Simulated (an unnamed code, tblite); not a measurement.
Forces on cis-[Ni(H2O)2(en)2]2+ (C₄H₂₀N₄NiO₂²⁺) at its r2SCAN-D4/def2-SVP geometry. Charge 2, multiplicity 3.

The xTB rows come from tblite. Single mean-field runs in def2-TZVP are fitted with def2-universal-jkfit. Another isomer (triplet) lies 0.03 eV lower at PBE0-D4/def2-TZVP; other spin states weren't run for this one.

GFN1-xTB (tblite), largest force 0.76 eV/Å:

```xyz
31
positions Å, forces eV/Å
C    -0.647    2.664   -0.126    0.082    0.323    0.385
C    -0.087    2.329   -1.493   -0.173    0.002   -0.566
C    -1.336   -2.208    1.001   -0.482    0.054    0.339
C    -0.981   -2.526   -0.437    0.251   -0.351   -0.269
N    -1.080    1.405    0.535   -0.614    0.111    0.145
N     1.017    1.351   -1.327    0.371    0.244   -0.335
N    -0.230   -1.418    1.599    0.045   -0.280    0.478
N    -0.721   -1.252   -1.158   -0.404   -0.024   -0.497
Ni    0.411   -0.035    0.142    0.289   -0.025    0.100
O     1.701    0.961    1.552    0.451    0.317    0.523
O     2.125   -1.287   -0.227    0.624   -0.406   -0.152
H     2.648    1.136    1.437   -0.365   -0.091   -0.002
H     1.505    1.241    2.459    0.047   -0.104   -0.327
H     2.766   -1.589    0.435   -0.271    0.142   -0.218
H     2.486   -1.586   -1.076   -0.148    0.114    0.293
H    -2.000    1.139    0.169    0.309    0.188    0.002
H    -1.251    1.587    1.529    0.143    0.120   -0.347
H    -1.468    3.394   -0.207    0.019   -0.326    0.035
H     0.137    3.119    0.502   -0.146   -0.160   -0.121
H    -0.864    1.864   -2.124    0.203    0.037    0.208
H     0.241    3.243   -2.014    0.155   -0.226    0.187
H     1.850    1.852   -1.002   -0.346   -0.053   -0.089
H     1.284    0.980   -2.244   -0.215    0.233    0.209
H     0.540   -2.056    1.827   -0.316    0.109   -0.138
H    -0.530   -1.045    2.505   -0.073   -0.209   -0.309
H    -1.539   -3.133    1.565    0.269    0.190   -0.040
H    -2.255   -1.599    1.045    0.279   -0.078   -0.041
H    -0.057   -3.126   -0.475   -0.163    0.186    0.014
H    -1.777   -3.118   -0.915    0.086    0.317    0.001
H    -1.618   -0.831   -1.420    0.212   -0.233    0.178
H    -0.271   -1.458   -2.055   -0.120   -0.122    0.355
```

GFN2-xTB (tblite), largest force 0.78 eV/Å:

```
C -0.032 0.102 0.545
C 0.050 -0.194 -0.562
C -0.277 0.213 0.484
C 0.295 -0.124 -0.454
N -0.493 0.487 0.030
N 0.034 0.505 -0.500
N -0.358 -0.478 0.387
N -0.438 -0.408 -0.351
Ni 0.312 -0.026 0.108
O 0.448 0.353 0.534
O 0.622 -0.443 -0.164
H -0.299 -0.125 -0.063
H -0.031 -0.133 -0.278
H -0.252 0.170 -0.128
H -0.174 0.151 0.208
H 0.200 0.002 -0.092
H 0.171 0.001 -0.145
H 0.127 -0.225 -0.020
H -0.156 -0.113 -0.202
H 0.173 0.111 0.220
H 0.009 -0.175 0.191
H -0.156 -0.056 0.113
H -0.133 0.021 0.116
H -0.043 0.072 -0.181
H -0.035 -0.007 -0.174
H 0.150 0.162 -0.136
H 0.252 -0.147 -0.073
H -0.228 0.146 0.069
H 0.120 0.204 0.106
H 0.098 -0.027 0.195
H 0.044 -0.019 0.219
```

PBE-D4/def2-TZVP (unnamed code), largest force 0.28 eV/Å:

```
C 0.051 0.273 0.008
C -0.167 0.139 -0.183
C -0.263 -0.102 0.035
C 0.003 -0.278 0.011
N -0.143 -0.006 0.053
N 0.117 0.033 -0.072
N 0.042 -0.047 0.127
N -0.078 0.025 -0.129
Ni -0.245 0.021 -0.085
O 0.081 0.081 0.094
O 0.107 -0.098 -0.029
H 0.223 0.003 -0.085
H -0.099 0.039 0.223
H 0.121 -0.029 0.203
H 0.053 -0.037 -0.237
H -0.006 -0.056 -0.056
H 0.053 -0.012 0.053
H 0.033 -0.058 0.001
H -0.063 -0.018 -0.043
H 0.058 0.035 0.041
H -0.009 -0.053 0.050
H 0.028 -0.002 0.056
H -0.029 -0.068 -0.025
H 0.056 -0.005 -0.027
H -0.027 0.072 0.006
H 0.032 0.051 -0.042
H 0.064 -0.046 0.001
H -0.072 0.029 -0.004
H 0.035 0.052 0.023
H -0.031 0.059 0.043
H 0.076 0.001 -0.009
```

Wall times with 31 atoms in the input: PBE-D4/def2-TZVP single point in the unnamed code, 5.5 s on one NVIDIA H100 GPU, with 2 threads of AMD EPYC 7R13. Each time covers all that its run computed. The hosts and some GPUs were shared, and the unnamed code was a development build.
